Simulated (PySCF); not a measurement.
**Computed structure and properties of [Ra(SH)3]−**

System: [Ra(SH)3]− (singlet); start: displaced along the imaginary mode (C3). Method: PySCF 2.14.0, RKS PBE0, Ra CRENBL with ECP78, S def2-SVP, H def2-SVP; non-relativistic Hamiltonian with scalar-relativistic core potentials where named; density fitting; no spin-orbit coupling.

Input of the relaxation:

```python
mol = gto.M(atom='''
Ra    -0.00000     0.00000    -0.16387
S      3.03778     0.00777     0.33303
H      3.00124    -0.25001     1.68558
S     -1.52562     2.62691     0.33303
H     -1.28410     2.72416     1.68558
S     -1.51216    -2.63468     0.33303
H     -1.71714    -2.47414     1.68558''',
    basis={'Ra': 'CRENBL', 'S': 'def2-SVP', 'H': 'def2-SVP'},
    ecp={'Ra': 'CRENBL'},
    charge=-1, spin=0)
mf = dft.RKS(mol, xc='PBE0')
mf.grids.atom_grid = (50, 194)
mf = mf.density_fit()  # fitting sets: Ra AutoAux, S def2-universal-JKFIT, H def2-universal-JKFIT
mf.conv_tol = 1e-08; mf.max_cycle = 55
mf.kernel(dm0)  # dm0: converged density of the start geometry
# quasi-Newton relaxation in Cartesian coordinates to a largest gradient under 0.00045 Eh/bohr, steps kept in the point group
```

Run from Python with OMP_NUM_THREADS=2; the lines above give its settings. Where DIIS fails, smearing, a level shift and second-order steps follow.
It took 2.2 min on 2 threads of AMD EPYC 7R43 64-Core Processor (Zen 3), on a shared host, from the converged density of the start.

Course of the relaxation:

```csv
step,energy above end (eV),largest force component within the symmetry (eV/Å)
0,0.2490,0.594
1,0.2203,0.127
2,0.2056,0.162
3,0.1943,0.376
4,0.1781,0.440
5,0.1424,0.061
6,0.1299,0.165
7,0.1205,0.264
22,0.0021,0.046
23,0.0012,0.025
24,0.0003,0.037
25,0.0004,0.069
26,0.0000,0.016
27,0.0000,0.008
```
(The steps between are left out.)

Relaxed geometry (C3h):

```xyz
7

Ra    0.0000    0.0000    0.8429
S     3.0246    0.5047    0.8317
H     3.3394   -0.8123    0.8513
S    -1.9494    2.3670    0.8317
H    -0.9663    3.2981    0.8513
S    -1.0752   -2.8717    0.8317
H    -2.3731   -2.4859    0.8513
```

| contact | Å |
| --- | --- |
| Ra1–S2 (SH) | 3.066 |
| Ra1–S4 (SH) | 3.066 |
| Ra1–S6 (SH) | 3.066 |

On the finer grid (75, 302):

```yaml
HOMO: -2.43 eV
LUMO: 1.97 eV
Dipole_about_the_centre_of_mass: 0.12 D
Set_of_Mulliken_populations_of_Ra1_outside_the_core_potential: s 2.20, p 6.32, d 0.79
D3_BJ_dispersion_energy_not_in_the_energies: -0.153 eV
```

```
atom  Mulliken (e)  Löwdin (e)  spin (e)
 Ra1          0.70        0.11      0.00
  S2         -0.60       -0.34      0.00
  H3          0.04       -0.03      0.00
  S4         -0.60       -0.34      0.00
  H5          0.04       -0.03      0.00
  S6         -0.60       -0.34      0.00
  H7          0.04       -0.03      0.00
```

On the grid (50, 194), as all that follows. Harmonic modes: a minimum within the noise of the softest modes; lowest 24 cm⁻¹ (negative: unstable), highest 2683 cm⁻¹, zero-point energy 0.626 eV.

Taking off one SH (charge -1, singlet; the rest: singlet) in vacuum, both parts rigid, costs 3.56 eV; the small basis without counterpoise inflates it.

Rigid scan of SH along the line from its metal:

distance to S2 (Å), energy (eV) and a bar:
```
     2.77      0.292 ######
     2.87      0.115 ##
     2.97      0.026 #
     3.07      0.000 
     3.17      0.020 
     3.27      0.072 ##
     3.47      0.235 #####
     3.77      0.543 ############
     4.17      0.960 ####################
     4.67      1.411 ##############################
```

One start shape was tried, so this needn't be the lowest isomer.
